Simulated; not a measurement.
Values are calculated unless marked as measured or tabulated.
All-electron atom: the antimony ion Sb12+ in [Ar] 3d10 4s1 4p6 4d(3/2: 4, 5/2: 0) (not the ground configuration).

Code: a radial shooting solver on a logarithmic mesh with Libxc functionals. Model: Dirac Kohn-Sham, BLYP, spin-unpolarised, spherical densities, finite nucleus; Fermi nuclear charge, rms radius 4.6802 fm.

Energy parts (eV):
total: -174999.680
kinetic: 184738.576
electron-nucleus: -415044.947
Hartree: 59719.543
exchange-correlation: -4412.852

Orbitals (lengths in bohr, moments of r in powers of bohr; r(max) is where P^2 peaks):
| orbital | occ. | eigenvalue (eV) | <r^4> | r(max) | <r> | small-component weight |
|---|---|---|---|---|---|---|
| 1s1/2 | 2 | -30547.82 | 3.125e-06 | 0.01835 | 0.02842 | 3.52e-02 |
| 2s1/2 | 2 | -4866.880 | 0.0005378 | 0.1038 | 0.1222 | 7.47e-03 |
| 2p1/2 | 2 | -4570.759 | 0.0003454 | 0.07981 | 0.1032 | 7.49e-03 |
| 2p3/2 | 4 | -4318.721 | 0.0004087 | 0.08442 | 0.1087 | 7.14e-03 |
| 3s1/2 | 2 | -1154.656 | 0.02343 | 0.2996 | 0.3293 | 2.19e-03 |
| 3p1/2 | 2 | -1033.753 | 0.02250 | 0.2859 | 0.3196 | 2.14e-03 |
| 3p3/2 | 4 | -986.8690 | 0.02560 | 0.2962 | 0.3308 | 2.04e-03 |
| 3d3/2 | 4 | -773.8579 | 0.02117 | 0.2415 | 0.3013 | 1.93e-03 |
| 3d5/2 | 6 | -764.0617 | 0.02204 | 0.2445 | 0.3048 | 1.90e-03 |
| 4s1/2 | 1 | -378.1881 | 0.5676 | 0.7045 | 0.7489 | 6.83e-04 |
| 4p1/2 | 2 | -334.9370 | 0.6625 | 0.7201 | 0.7721 | 6.36e-04 |
| 4p3/2 | 4 | -324.5976 | 0.7357 | 0.7408 | 0.7934 | 6.12e-04 |
| 4d3/2 | 4 | -253.1741 | 1.034 | 0.7727 | 0.8479 | 5.15e-04 |
| 4d5/2 | 0 | -251.3083 | 1.064 | 0.7791 | 0.8545 | 5.09e-04 |

The highest occupied level is 4d3/2 at -253.17 eV. The electron density at the nucleus is 2.086e+05 e/bohr^3.

Time and hardware: the run behind this took 0.07 s of wall time on one thread (processor not recorded).
